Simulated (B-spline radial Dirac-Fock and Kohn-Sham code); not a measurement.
**Photoemission from Ts at 11800 eV, detector at θ = 60°, φ = 180°**

System: atomic tennessine, [Rn] 5f14 6d10 7s2 7p5 (predicted ground configuration). Calculated with an atomic code on a B-spline grid, using Dirac-Hartree-Slater photoionisation with a Latter tail; cross sections with all multipoles, angular parameters from the dipole term and its interference with E2. Thresholds are orbital energies of the model. For linearly polarised light dσ/dΩ = σ/(4π) [1 + β P₂(cos θ) + (δ + γ cos²θ) sin θ cos φ], with θ from the polarisation vector and φ the angle between the beam and the projection of the electron momentum on the plane normal to the polarisation. The dipole factor is 1 + βP₂ and the non-dipole term is the rest of the bracket. Open shells are filled statistically over j.

```csv
subshell,threshold (eV),σ (kb),β,γ,δ,dipole factor,non-dipole term,dσ/dΩ (kb/sr)
3p3/2,8362.4,18.7,1.14,0.04,0.018,0.857,-0.025,1.24
3d3/2,7546.0,22.1,1.04,-0.14,0.123,0.870,-0.077,1.39
3d5/2,6990.7,26.7,1.25,0.24,0.102,0.844,-0.140,1.50
4s,3621.2,1.57,1.06,1.18,-0.019,0.868,-0.239,0.0786
4p1/2,3371.8,2.01,1.62,0.24,-0.054,0.798,-0.005,0.127
4p3/2,2368.2,5.47,1.52,-0.02,0.023,0.810,-0.015,0.346
4d3/2,1965.0,4.94,1.38,0.50,0.132,0.827,-0.222,0.238
4d5/2,1811.0,6.04,1.36,0.83,0.104,0.830,-0.270,0.269
4f5/2,1282.8,1.63,1.00,1.55,0.326,0.875,-0.619,0.0332
4f7/2,1236.5,1.89,0.93,1.62,0.335,0.883,-0.641,0.0363
5s,999.2,0.526,1.13,0.88,-0.025,0.859,-0.170,0.0288
5p1/2,882.1,0.654,1.69,0.10,-0.046,0.789,+0.017,0.0419
5p3/2,583.6,1.61,1.58,0.02,0.028,0.802,-0.029,0.0994
5d3/2,408.6,1.28,1.44,0.63,0.126,0.820,-0.245,0.0586
5d5/2,367.6,1.55,1.37,0.94,0.101,0.829,-0.290,0.0663
5f5/2,156.8,0.373,0.99,1.58,0.315,0.876,-0.614,0.00777
5f7/2,147.3,0.428,0.92,1.65,0.325,0.885,-0.637,0.00844
6s,213.8,0.145,1.15,0.81,-0.026,0.857,-0.152,0.00813
6p1/2,167.7,0.168,1.71,0.08,-0.043,0.787,+0.019,0.0108
6p3/2,96.38,0.364,1.60,0.04,0.029,0.801,-0.033,0.0223
6d3/2,39.89,0.214,1.45,0.65,0.125,0.819,-0.250,0.00969
6d5/2,33.14,0.247,1.37,0.96,0.101,0.829,-0.295,0.0105
7s,27.54,0.0262,1.15,0.79,-0.026,0.856,-0.148,0.00148
7p1/2,15.50,0.0200,1.71,0.08,-0.043,0.786,+0.020,0.00128
7p3/2,6.77,0.0295,1.60,0.04,0.029,0.800,-0.034,0.00180
```
